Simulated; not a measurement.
Dy2+, configuration [Xe] 4f10 (the NIST ground configuration). Method: scalar-relativistic Kohn-Sham, r2SCAN, spin-polarised, spherical densities, finite nucleus; open shells are filled with parallel spins first (spin-orbit coupling, left out, can overturn this in heavy ions); meta-GGA in the generalised Kohn-Sham scheme; Fermi nuclear charge, rms radius 5.2218 fm; computed with a radial shooting solver on a logarithmic mesh with Libxc functionals.

Radial electron density D(r) = 4 pi r^2 rho(r):

```
   r/bohr * D(r) (the largest magnitude, 118, reaches the edge; | marks zero)
 0.002211 |      *
 0.002997 |          *
 0.004062 |                *
 0.005505 |                       *
 0.007461 |                               *
  0.01019 |                                     *
  0.01381 |                                        *
  0.01872 |                                       *
  0.02537 |                                    *
  0.03439 |                                     *
   0.0466 |                                               *
  0.06316 |                                                      *
   0.0856 |                                                *
    0.116 |                                        *
   0.1572 |                                              *
   0.2131 |                                            *
   0.2888 |                          *
   0.3914 |                     *
   0.5304 |                        *
   0.7189 |               *
   0.9743 |       *
    1.331 |    *
    1.804 | *
    2.445 |*
    3.313 *
     4.49 *
    6.086 *
```

D(r) has 4 maxima, at r = 0.0145, 0.0652, 0.182, 0.498 bohr, and minima at 0.0279, 0.119, 0.353 bohr, inside which lie 1.94, 11.12, 29.41 electrons.

Time and hardware: the run behind this took 0.33 s of wall time on one thread (processor not recorded).
